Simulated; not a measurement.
Reactions of CH₈O₂Si₂ (`C[SiH](O)[SiH2]O`).

Calculated with an electronic-structure code (gas phase, PBE0-D4/def2-TZVP geometries, no zero-point term in ΔE). CBS: MP2 limit from def2 TZ/QZ plus the TZ coupled-cluster correction, frozen cores. This one scheme is used for every species. Functionals use def2-TZVPP. def2 core potentials past Kr. For I outer-core shells are correlated without core-valence functions, which leaves a few kJ/mol of doubt a bond. One conformer a species, not always the lowest. Close contacts that the SMILES don't draw, and that count in the energies: I···B 2.50 Å in `BCI`.

```csv
reaction,PBE-D4 (kJ/mol)
`C[SiH](O)[SiH2]O` + `CB(N)F` → `CB(F)[SiH2]O` + `C[SiH](N)O`,90
`C[SiH](O)[SiH2]O` + `BCI` → `BC[SiH2]O` + `C[SiH](O)I`,-131
`C[SiH](O)[SiH2]O` + `C=C[SiH](O)O` → `C=C[Si@@H](O)O[Si@@H](C)O` + `O[SiH3]`,-121
`C[SiH](O)[SiH2]O` + HCl → `C[SiH](O)Cl` + `O[SiH3]`,-110
`C[SiH](O)[SiH2]O` + `N[Si](O)(O)O` → `O[SiH2]N[Si](O)(O)O` + `C[SiH2]O`,-73
```

Question: Give the CCSD(T)/CBS values in the same order. (Best estimate.)

Answer: Computed: 80, -148, -149, -128, -95 kJ/mol.

Largest T1 diagnostic: 0.013, for `CB(F)[SiH2]O`.

Wall-clock times of runs on species here: PBE0-D4/def2-TZVP vibrational analysis (10 runs), 1.5 s to 2.5 min each. They ran on 2 to 4 threads of various AMD EPYC and Arm Neoverse processors (where recorded). Some shared hosts; development build.
